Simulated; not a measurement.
Relaxation path of C2H4N (intended: SMILES [CH2]N=C) (every atom displaced at random, sigma 0.30 A). Method: CAM-B3LYP/def2-TZVP, unrestricted.

```xyz
7

C      1.3460    -0.2006    -0.0684
N     -0.3842     0.5236    -0.7148
C     -1.0809     0.1034     0.4545
H      0.7426    -1.0169    -0.6850
H      2.5592     0.6534    -0.1555
H     -1.9490     0.7199    -0.3883
H     -1.2338    -0.7827     1.5574
```
Charge 0, spin multiplicity 2.

Energy above the end point at the optimiser's evaluations (trial steps that it rejected included):

(evaluation, kcal/mol): (1, 228.57); (2, 122.31); (3, 45.83); (4, 12.37); (5, 6.80); (6, 3.48); (7, 1.88); (8, 0.70); (9, 0.39); (10, 0.26); (11, 0.02); (12, 0.00); (13, 0.00); (14, 0.00)

Distances along the way (Å):

```
evaluation  C1–N2  C1–H5  C3–H7
----------  -----  -----  -----
1            1.98   1.49   1.42
3            1.57   1.12   1.18
6            1.32   1.08   1.11
8            1.31   1.11   1.11
11           1.31   1.08   1.09
14           1.31   1.08   1.09
```

Outcome: the intended bonds are there; minimum (C2v). <S²> = 0.79.
